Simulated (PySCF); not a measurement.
Structure problem from calculated spectra and properties.

Formula: C5H6F3NO.

- UV, strongest line: among the 6 lowest singlet transitions: S2 at 7.28 eV (170 nm, f = 0.112) [TDDFT PBE0/def2-SVPD]
- Polarisability: 69.3 au [PBE0/def2-SVPD]
- UV, first state: lowest singlet excitation: 5.24 eV (237 nm, f = 0.003) [TDDFT PBE0/def2-SVPD]
- 13C NMR: chemical shifts (computed TMS as zero) by class: 165.9 (1 C), 131.0 (1 C), 88.4 (1 C), 65.8 (1 C), 33.8 (1 C) ppm [GIAO PBE0/pcSseg-1]
- Rotational structure: rotational constants A, B, C: 3.236, 0.782, 0.724 GHz [GFN2-xTB]
- Triplet: lowest triplet excitation (Tamm–Dancoff): 4.31 eV [TDA PBE0/def2-SVPD]
- 1H NMR: chemical shifts (computed TMS as zero) by class: 7.51 (1 H), 5.34 (1 H), 4.62 (1 H), 4.24 (1 H), 2.46 (1 H), 2.05 (1 H) ppm [GIAO PBE0/pcSseg-1]

The electronic properties come from PySCF, for the isolated species, density fitting. Levels stand in brackets. NMR shifts are as computed; neighbouring signals can stand in another order in a measured spectrum. One conformer (not necessarily the lowest) at the GFN2-xTB geometry, without solvent, vibrations or thermal averaging. NMR classes are plain means over equivalent atoms (diastereotopic ones count apart unless rotation or inversion swaps them), as if these changed places fast.

Task: Propose a structure and show how it fits.

Result: Numbering: `[F:1][C:2]([F:3])([F:4])[O:5][C@H:6]1[CH:7]=[N:8][CH2:9][CH2:10]1`. Its formula, C5H6F3NO, gives 2 degrees of unsaturation: 1 ring and 1 π bond in the structure found. 5 carbons fall into 5 classes; from least to most shielded: imine carbon [C7] (165.9 ppm), CF3 carbon [C2] (131.0 ppm), ring sp3 carbon bound to oxygen [C6] (88.4 ppm), ring sp3 carbon bound to nitrogen [C9] (65.8 ppm), ring CH2 carbon [C10] (33.8 ppm). Hydrogen classes from least to most shielded: 1 H on an imine carbon, C7 (7.51 ppm), 1 H on an sp3 carbon bound to oxygen, C6 (5.34 ppm), 1 H on an sp3 carbon bound to nitrogen, C9 (4.62 ppm), 1 H on an sp3 carbon bound to nitrogen, C9 (4.24 ppm), 1 H on a ring CH2 carbon, C10 (2.46 ppm), 1 H on a ring CH2 carbon, C10 (2.05 ppm). S1 is mainly HOMO→LUMO (weight 0.99); the largest Löwdin shares of the orbital it empties are 0.59 on the imine nitrogen, 0.10 on the imine carbon, 0.10 on the sp3 carbon bound to nitrogen and 0.07 on the sp3 carbon bound to oxygen, of the orbital it fills 0.37 on the imine nitrogen, 0.32 on the imine carbon, 0.08 on the sp3 carbon bound to oxygen and 0.06 on the hydrogen on a C=N carbon. The optimised geometry has point group C1 and is an asymmetric top. Structure: `C1C[C@H](C=N1)OC(F)(F)F`. Computed isomers that give other values at the same levels: `FC(F)(F)OC1=CCNC1` (13C chemical shifts (computed TMS as zero) by class: 159.5 (1 C), 130.3 (1 C), 115.2 (1 C), 57.1 (1 C), 56.6 (1 C) ppm); `[H]/N=C1\CC[C@@H]1OC(F)(F)F` (13C chemical shifts (computed TMS as zero) by class: 179.2 (1 C), 130.2 (1 C), 81.7 (1 C), 35.0 (1 C), 21.3 (1 C) ppm); `O=C1C[C@@H](C(F)(F)F)CN1` (13C chemical shifts (computed TMS as zero) by class: 172.6 (1 C), 136.0 (1 C), 43.8 (1 C), 43.3 (1 C), 32.0 (1 C) ppm). The assignments are read from this structure; whether some other isomer fits the data as well wasn't checked. The mirror image fits equally.

Wall time of the runs with 16 atoms in the input: PBE0/pcSseg-1 NMR shielding (4 runs), 35 s to 1.8 min each; TDDFT PBE0/def2-SVPD, 68 s. They ran on one thread of various Arm Neoverse and Intel Xeon processors. Each time covers all that its run computed. The hosts were shared with other jobs, which can slow a run.
